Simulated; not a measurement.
Reactions of `O[SiH2]SC[SiH3]`.

Gas-phase electronic energies from the program, PBE0-D4/def2-TZVP geometries. CCSD(T)/CBS adds triple-zeta CCSD(T) − MP2 to the extrapolated MP2 energy (def2 sets, frozen cores). This one scheme is used for every species. DFT in def2-TZVPP. For Ge, Se outer-core shells are correlated without core-valence functions, which leaves a few kJ/mol of doubt a bond. Scalar relativity is left out up to krypton. One conformer a species, not always the lowest.

```
                                                                  reaction  ωB97M-V (kcal/mol)  B2PLYP (kcal/mol)  CCSD/CBS(def2) (kcal/mol)  PBE0-D4 (kcal/mol)
           `O[SiH2]SC[SiH3]` + `B[SiH2]C` → `B[SiH2]C[SiH3]` + `CS[SiH2]O`                -3.6               -3.9                       -3.7                -3.7
`O[SiH2]SC[SiH3]` + `[OH][GeH2][OH]` → `O[SiH2][O][GeH2][OH]` + `[SiH3]CS`               -16.1              -17.5                      -17.1               -13.5
      `O[SiH2]SC[SiH3]` + `[GeH3][SeH]` → `[SiH3][Se][GeH3]` + `CS[SiH2]O`               -18.1              -19.0                      -19.2               -19.2
               `O[SiH2]SC[SiH3]` + `CN(C)N` → `CN(C)N[SiH3]` + `CS[SiH2]O`               -10.3              -11.0                      -10.4                -9.6
```

**Question.** Give the CCSD(T)/CBS values in the same order. (Best estimate.)

**Answer.** The calculation gave: -3.5, -16.1, -19.0, -10.0 kcal/mol.

Largest T1 diagnostic: 0.012, for `O[SiH2][O][GeH2][OH]`.

Wall-clock times of runs on species here (6 to 15 atoms): PBE0-D4/def2-TZVPP single point (11 runs), 0.8 to 6 s each; PBE0-D4/def2-TZVP vibrational analysis (7 runs), 27 s to 3.4 min each. They ran on 2 to 4 threads of various AMD EPYC, Arm Neoverse and Intel Xeon processors (where recorded). Some hosts were shared, so the times are rough. The program was a development build.
